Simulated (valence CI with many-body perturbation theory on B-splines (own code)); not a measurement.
Results of a calculation; reference values are marked as such.
## Sensitivity of CI+MBPT for Pm XLIX

Level of theory: relativistic CI+MBPT: three valence electrons over a frozen Dirac-Fock core [Ne], radial functions for each j: 6 s, 6 p, 5 d, 3 f, 1 g, with the one-electron correlation potential Σ1, the two-electron term Σ2, the three-electron term Σ3, Breit, model QED; selected CI, second order for the rest, scaled by the run's own slope (own B-spline code, finite nucleus).

The last digits are not significant, and no measured levels were compared; by estimate large intervals hold to a few tenths of a per cent, small ones and those within an open d or f shell to about a per cent.

The reference run has the lowest level (3s^2 3p1/2) J=1/2 and an ionisation energy of 4166.52 eV. Its largest variational space holds 2751 state functions.

Levels are named by their leading jj configuration (3d3/2^4 stands for four electrons in 3d with j = 3/2), which in mixed levels can hold well under half, so a name can repeat and another be missing. Letters in brackets count levels of one name in rising energy.

Changed runs:
A. scale of Σ1 1 → 0; scale of Σ2 1 → 0; three-electron term on → off
B. cutoff of virtual states (hartree) 7442 → 17280; highest l in the core sums 6 → 7
C. correlating orbitals by l 3 3 3 2 1 → 5 4 4 2 0
D. correlating orbitals by l 3 3 3 2 1 → 2 2 1 1 0; natural orbitals for correlation on → off (bad on purpose)

Excitation energies of the reference run in cm⁻¹, and shifts in cm⁻¹:

```
                     Level  Reference      A        B       C      D
        (3s 3p1/2^2) J=1/2     991925  +1945      +11    -3.9   -115
        (3s^2 3p3/2) J=3/2    1177980  -1398      +27    -5.1   -151
(3s 3p1/2 3p3/2) J=3/2 [a]    1992310  -1180      +37    -186  -1243
    (3s 3p1/2 3p3/2) J=5/2    2101880   -237      +39    -3.1   -463
(3s 3p1/2 3p3/2) J=3/2 [b]    2244420  +1296      +47     +75   +127
    (3s 3p1/2 3p3/2) J=1/2    2310720  +4501      +37    +181   +595
        (3s^2 3d3/2) J=3/2    2644700  +5732      +93    +582  +1390
        (3s^2 3d5/2) J=5/2    2849610  +2220      +97    +291   +400
     (3p1/2^2 3p3/2) J=3/2    3237820  +3906      +62     -19    -31
        (3s 3p3/2^2) J=5/2    3275960   +134      +66    +190   -100
(3s 3p1/2 3d3/2) J=3/2 [a]    3350240  +3048     +105     +32   -470
    (3s 3p1/2 3d3/2) J=5/2    3430030  +3222     +112    +153    -45
    Ionisation energy (eV)    4166.52  -0.89  +0.0074  -0.026  -0.23
```

Cost: 4 timed runs behind this took 7.9 to 9.1 s of wall time each, on one thread of Arm Neoverse V1. The hosts were shared with other jobs, which can slow a run.
